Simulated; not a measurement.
A set of 12 reactions (hydrogenolysis), with CCSD(T)/CBS values in kJ/mol:

| reaction | ΔE |
| --- | --- |
| `Clc1ccccn1` + H₂ → `c1ccncc1` + HCl | -71.0 |
| `C[CH](C)[Al]([F])[F]` + H₂ → `[F][AlH][F]` + `CCC` | -37.3 |
| `CC(C)C(C)C(C)(C)C` + H₂ → `CCC(C)(C)C` + `CCC` | -67.9 |
| `CC(C)(C)[NH][Ga]([Cl])[Cl]` + H₂ → `CC(C)[NH][Ga]([Cl])[Cl]` + CH₄ | -58.0 |
| `C[O][GeH2][O]C` + H₂ → `C[O][GeH3]` + CH₃OH | 27.6 |
| `CO[CH](C)[AlH2]` + H₂ → `CCOC` + `[AlH3]` | -51.5 |
| `CN(C)BS` + H₂ → `BN(C)C` + H₂S | 38.5 |
| `C[CH](C)[Al]([F])[F]` + H₂ → `C[CH2][Al]([F])[F]` + CH₄ | -76.9 |
| `CO[CH](C)[AlH2]` + H₂ → `CO[CH2][AlH2]` + CH₄ | -70.2 |
| `CO[CH](C)[AlH2]` + H₂ → `C[CH2][AlH2]` + CH₃OH | -104.1 |
| `CC(C)C(C)C(C)(C)C` + H₂ → `CC(C)CC(C)(C)C` + CH₄ | -72.2 |
| `CC(C)C(C)C(C)(C)C` + H₂ → `CC(C)C` + `CCC(C)C` | -66.9 |

Gas-phase electronic energies from the program, PBE0-D4/def2-TZVP geometries. CCSD(T)/CBS is the MP2 limit (def2-TZVPP, def2-QZVPP) plus CCSD(T) − MP2 in def2-TZVPP, frozen cores. This one scheme is used for every species. Functionals use def2-TZVPP. HSE06 is defined as in plane-wave codes. For Ga, Ge outer-core shells are correlated without core-valence functions, which leaves a few kJ/mol of doubt a bond. Scalar relativity is left out up to krypton. Each species was taken in one conformer, which may not be the lowest.

Q: Give the mean, mean absolute and largest difference (level minus CCSD(T)/CBS, kJ/mol) for: revPBE-D4, r2SCAN0-D4, HSE06-D4, BHLYP-D4, CAM-B3LYP-D4, ωB97X-V, ωB97M-V, PBE, revPBE, PBE0, BHLYP, LC-ωPBE, CCSD/def2-SVP, CCSD(T)/def2-SVP. (An estimate is asked.)

A: Computed: 
| level | mean | mean absolute | largest |
| --- | --- | --- | --- |
| revPBE-D4 | 8.5 | 8.5 | 19.7 |
| r2SCAN0-D4 | -3.2 | 4.5 | -11.0 |
| HSE06-D4 | -2.9 | 5.0 | -12.5 |
| BHLYP-D4 | -9.2 | 9.2 | -19.5 |
| CAM-B3LYP-D4 | -6.5 | 7.0 | -15.5 |
| ωB97X-V | -2.4 | 3.5 | -6.9 |
| ωB97M-V | -1.1 | 2.0 | -3.2 |
| PBE | -7.5 | 10.3 | -31.5 |
| revPBE | -15.0 | 16.2 | -50.6 |
| PBE0 | -11.3 | 11.5 | -31.7 |
| BHLYP | -21.5 | 21.5 | -45.9 |
| LC-ωPBE | -11.3 | 11.3 | -27.0 |
| CCSD/def2-SVP | -8.3 | 8.5 | -18.3 |
| CCSD(T)/def2-SVP | -2.7 | 4.1 | -13.2 |

The largest T1 diagnostic in the set is 0.013, for `[F][AlH][F]` (customary mark 0.02).

CCSD(T)/CBS is a level of theory with its own doubt, and the functionals carry their triple-zeta basis error, so these figures describe this set and don't rank the functionals.

Wall times of runs on species here (2 to 29 atoms): revPBE-D4/def2-TZVPP single point (27 runs), 0.1 to 23 s each on 2 to 6 threads, plus one NVIDIA H100 GPU for 6 of the runs; BHLYP-D4/def2-TZVPP single point (27 runs), 0.1 to 75 s each on 2 to 6 threads, plus one NVIDIA H100 GPU for 6 of the runs; B97M-V/def2-TZVPP single point (27 runs), 0.15 to 22 s each on 2 to 6 threads, plus one NVIDIA H100 GPU for 6 of the runs; PBE0-D4/def2-TZVP vibrational analysis (22 runs), 0.15 s to 7.5 min each on 2 to 4 threads, plus one NVIDIA H100 GPU for one of the runs. They ran on various AMD EPYC, Arm Neoverse and Intel Xeon processors (where recorded). Some hosts and some GPUs were shared, so the times are rough. The program was a development build.
